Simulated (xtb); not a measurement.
CH₃, charge +1, singlet, geometry from GFN2-xTB (a state made from the parent by changing its charge); GFN2-xTB (xtb).

xtb was given this input:
```
$ xtb mol.xyz --gfn 2 --chrg 1 --json

# file mol.xyz
4

C      0.00000000     0.00000000     0.00000000
H     -0.02919909     1.10223453    -0.00753304
H      0.96917603    -0.52580274     0.00772045
H     -0.93997694    -0.57643180    -0.00018741
```

### Question
Predict the main parts of the log of this xtb run.

### Answer

```
   ID    Z sym.   atoms
    1    6 C      1
    2    1 H      2-4

           -------------------------------------------------
          |                Calculation Setup                |
           -------------------------------------------------

           -------------------------------------------------
          |                 G F N 2 - x T B                 |
           -------------------------------------------------

          ...................................................
          :                      SETUP                      :
          :.................................................:
          :  # basis functions                   7          :
          :  # atomic orbitals                   7          :
          :  # shells                            5          :
          :  # electrons                         6          :
          :  max. iterations                   250          :
          :  Hamiltonian                  GFN2-xTB          :
          :  restarted?                      false          :
          :  GBSA solvation                  false          :
          :  PC potential                    false          :
          :  electronic temp.          300.0000000     K    :
          :  accuracy                    1.0000000          :
          :  -> integral cutoff          0.2500000E+02      :
          :  -> integral neglect         0.1000000E-07      :
          :  -> SCF convergence          0.1000000E-05 Eh   :
          :  -> wf. convergence          0.1000000E-03 e    :
          :  Broyden damping             0.4000000          :
          :  net charge                          1          :
          :  unpaired electrons                  0          :
          ...................................................

 iter      E             dE          RMSdq      gap      omega  full diag
   1     -3.0542698 -0.305427E+01  0.119E+01    3.08       0.0  T
   2     -3.0643600 -0.100902E-01  0.728E+00    2.54       1.0  T
   3     -3.0646977 -0.337725E-03  0.523E-01    2.13       1.0  T
   4     -3.0651222 -0.424565E-03  0.178E-01    2.24       1.0  T
   5     -3.0650892  0.330136E-04  0.127E-01    2.21       1.0  T
   6     -3.0651318 -0.425986E-04  0.173E-03    2.24      29.0  T
   7     -3.0651318 -0.581808E-08  0.682E-05    2.24     733.1  T
   8     -3.0651318 -0.563771E-11  0.180E-05    2.24    2777.2  T

   *** convergence criteria satisfied after 8 iterations ***

[...]
         :: total energy              -3.019359611051 Eh    ::
[...]
         4                         -0.7575418             -20.6138 (LUMO)
         5                         -0.2517187              -6.8496
         6                         -0.0996672              -2.7121
         7                         -0.0996672              -2.7121
      -------------------------------------------------------------
                  HL-Gap            0.0821476 Eh            2.2353 eV
             Fermi-level           -0.7986156 Eh          -21.7314 eV

     #   Z          covCN         q      C6AA      α(0)
     1   6 C        2.768     0.094    25.901     8.335
     2   1 H        0.923     0.302     0.702     1.311
     3   1 H        0.923     0.302     0.702     1.311
     4   1 H        0.923     0.302     0.702     1.311

 Mol. C6AA /au·bohr⁶  :         57.780671
 Mol. C8AA /au·bohr⁸  :       1303.399113
 Mol. α(0) /au        :         12.266914

Wiberg/Mayer (AO) data.
largest (>0.10) Wiberg bond orders for each atom

 ---------------------------------------------------------------------------
     #   Z sym  total        # sym  WBO       # sym  WBO       # sym  WBO
 ---------------------------------------------------------------------------
     1   6 C    2.723 --     2 H    0.908     4 H    0.908     3 H    0.908
     2   1 H    0.909 --     1 C    0.908
     3   1 H    0.909 --     1 C    0.908
     4   1 H    0.909 --     1 C    0.908
 ---------------------------------------------------------------------------

Topologies differ in total number of bonds
Writing topology from bond orders to xtbtopo.mol

molecular dipole:
                 x           y           z       tot (Debye)
 q only:        0.000      -0.000       0.000
   full:        0.000      -0.000       0.000       0.000
molecular quadrupole (traceless):
                xx          xy          yy          xz          yz          zz
 q only:        0.984       0.000       0.984       0.013      -0.020      -1.967
  q+dip:        1.527       0.000       1.527       0.020      -0.031      -3.055
   full:        0.610       0.000       0.610       0.008      -0.012      -1.220

           -------------------------------------------------
          | TOTAL ENERGY               -3.019359611051 Eh   |
          | GRADIENT NORM               0.000006892959 Eh/α |
          | HOMO-LUMO GAP               2.235348651610 eV   |
           -------------------------------------------------

normal termination of xtb
```
